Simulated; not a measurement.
A set of 12 reactions (redistribution), with CCSD(T)/CBS values in kJ/mol:

```csv
reaction,ΔE
`C[CH2][Zn][SH]` + `C[Si](N)(O)[SiH3]` → `C[CH2][Zn][NH2]` + `C[Si](O)([SiH3])S`,73.3
`[CH3][Al]1[CH2][O]1` + `[TeH]B1N[SiH2]1` → `[TeH][Al]1[CH2][O]1` + `CB1N[SiH2]1`,-58.8
`CC([SiH3])[TeH]` + `CN[AsH]C` → `C[AsH]N[SiH3]` + `CC(C)[TeH]`,-101.3
`C[CH2][Zn][SH]` + `CC[SiH](N)[SiH3]` → `C[CH2][Zn][CH2]C` + `N[SiH]([SiH3])S`,63.8
`[SiH3][SnH]([Cl])[Cl]` + `[CH3][Al]([SiH3])[Br]` → `[Cl][SnH]([Cl])[Br]` + `[CH3][Al]([SiH3])[SiH3]`,106.3
`F[Si]1(Br)CC1` + `[OH][Sn][SH]` → `F[Si]1(S)CC1` + `[OH][Sn][Br]`,-17.4
`CC[O][SbH][CH3]` + `C[O][Bi]([Cl])[Cl]` → `CC[O][SbH][O]C` + `[CH3][Bi]([Cl])[Cl]`,0.4
`B[SiH2]OC` + `N#CO[SiH3]` → `CO[SiH2]C#N` + `BO[SiH3]`,-297.5
`[OH][SnH]([OH])[Cl]` + `C[O][Sn][O]C` → `C[O][SnH]([OH])[Cl]` + `C[O][Sn][OH]`,-4.9
`C[B]([SiH3])[SnH3]` + `[CH3][AlH][CH2]F` → `CB([SiH3])CF` + `[CH3][AlH][SnH3]`,-75.8
`[CH3][Al]([F])[SH]` + `C#[C][GaH][Cl]` → `[F][Al]([SH])[Cl]` + `C#[C][GaH][CH3]`,-22.3
`[F][Zn][GaH2]` + `CO[SiH](C)N` → `C[SiH](N)[GaH2]` + `C[O][Zn][F]`,150.2
```

Isolated molecules relaxed with PBE0-D4/def2-TZVP; ΔE leaves out vibrations. CCSD(T)/CBS adds triple-zeta CCSD(T) − MP2 to the extrapolated MP2 energy (def2 sets, frozen cores). Functionals use def2-TZVPP. B3LYP here is the variant with VWN-RPA as its local correlation; programs differ in this. def2 core potentials past Kr. For As, Bi, Br, Ga, Sb, Sn, Te outer-core shells are correlated without core-valence functions, which leaves a few kJ/mol of doubt a bond. Scalar relativity is left out up to krypton. Each species was taken in one conformer, which may not be the lowest.

Q: Give the mean, mean absolute and largest difference (level minus CCSD(T)/CBS, kJ/mol) for: r2SCAN-D4, B3LYP-D4, r2SCAN, PBE0, B3LYP, HF/def2-TZVPP, MP2/def2-TZVPP, SCS-MP2/def2-TZVPP, CCSD/def2-TZVPP, CCSD(T)/def2-TZVPP, SCS-MP2/def2-QZVPP, HF/CBS(def2), MP2/CBS(def2), CCSD/CBS(def2). (Best estimate.)

A: the program gave:
```tsv
level	mean	mean absolute	largest
r2SCAN-D4	1.3	3.9	18.2
B3LYP-D4	2.2	3.5	12.6
r2SCAN	1.2	3.9	18.4
PBE0	1.7	5.6	27.7
B3LYP	1.8	4.4	13.7
HF/def2-TZVPP	2.1	9.5	22.7
MP2/def2-TZVPP	-0.7	3.7	8.7
SCS-MP2/def2-TZVPP	-0.6	2.7	-6.6
CCSD/def2-TZVPP	0.2	1.7	2.8
CCSD(T)/def2-TZVPP	-0.1	1.5	-3.6
SCS-MP2/def2-QZVPP	-0.7	2.5	-8.8
HF/CBS(def2)	1.7	9.4	22.9
MP2/CBS(def2)	-0.7	3.6	-10.9
CCSD/CBS(def2)	0.3	1.4	3.6
```

The largest T1 diagnostic in the set is 0.017, for `C[O][Zn][F]` (customary mark 0.02).

CCSD(T)/CBS is a level of theory with its own doubt, and the functionals carry their triple-zeta basis error, so these figures describe this set and don't rank the functionals.

Wall times of runs on species here (4 to 16 atoms): PBE0-D4/def2-TZVPP single point (47 runs), 1 to 9.6 s each on 2 to 4 threads, plus one NVIDIA H100 GPU for 7 of the runs; B3LYP-D4/def2-TZVPP single point (47 runs), 1.2 to 22 s each on 2 to 4 threads, plus one NVIDIA H100 GPU for 7 of the runs; PBE0-D4/def2-TZVP relaxation (47 runs), 7.5 s to 6.3 min each on 2 to 4 threads, plus one NVIDIA H100 GPU for 9 of the runs; PBE0-D4/def2-TZVP vibrational analysis (34 runs), 25 s to 7.7 min each on 2 to 4 threads, plus one NVIDIA H100 GPU for 4 of the runs. They ran on various AMD EPYC, Arm Neoverse and Intel Xeon processors (where recorded). Some hosts and some GPUs were shared, so the times are rough. The program was a development build.
